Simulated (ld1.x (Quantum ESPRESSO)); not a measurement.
## zinc: ultrasoft pseudisation with PBE, scalar-relativistic reference atom.

Zn (Z = 30), ultrasoft, made with ld1.x (Quantum ESPRESSO) 7.5 (PBE, scalar-relativistic). Core [Ne], reference 3s2 3p6 3d10 4s0 4p0 (charge +2). Waves: 3s (bound): rcut 0.95, rcutus 1.25 bohr; 4s (bound, empty): rcut 0.95, rcutus 1.25 bohr; 3p (bound): rcut 1.15, rcutus 1.40 bohr; 4p (bound, empty): rcut 1.15, rcutus 1.40 bohr; 3d (bound): rcut 1.35, rcutus 1.70 bohr; 3d channel at 0.1 Ry: rcut 1.35, rcutus 1.70 bohr. Local part: all-electron potential smoothed inside 1.00 bohr (lloc = -2). Core correction: Bessel-smoothed model core inside 0.90 bohr. Augmentation charge: PSQ, radius 1.00 bohr.

All-electron outer shells of the reference configuration (PBE, scalar-relativistic, ld1.x):

```tsv
shell	level (eV)	outermost node (bohr)	outermost maximum (bohr)
2p	-1024.59	–	0.15
3s	-150.11	0.28	0.59
3p	-104.31	0.25	0.59
3d	-30.86	–	0.57
4s	-23.03	0.84	1.89
4p	-15.66	0.91	2.31
```

Is the overlap operator S = 1 + Σ q|β⟩⟨β| positive definite (Bessel basis up to 400 Ry)?

No: its lowest eigenvalue is -2.027, in the s channel, so the generalised eigenproblem breaks down once the basis is large enough.

Its largest configuration-test error is +15 meV (3s2 3p6 3d10 4s2 4p0). Test run stopped at test 5 of 7 (negative rho), 2 before it not solved. Not counted: 3s2 3p6 3d9 4s0 4p0 (solver errors, printed error -4954 eV); 3s2 3p6 3d9 4s2 4p0 (solver errors, printed error -5447 eV).

The ghost test of this file was not conclusive. Its overlap operator is not positive definite in a basis up to 400 Ry (lowest eigenvalue s -2.03), so the file is unfit for use: the generalised eigenproblem breaks down once the basis is large enough, and its test numbers describe a broken file.

Run time: the calculation behind this took 2.9 s on one thread (processor not recorded).
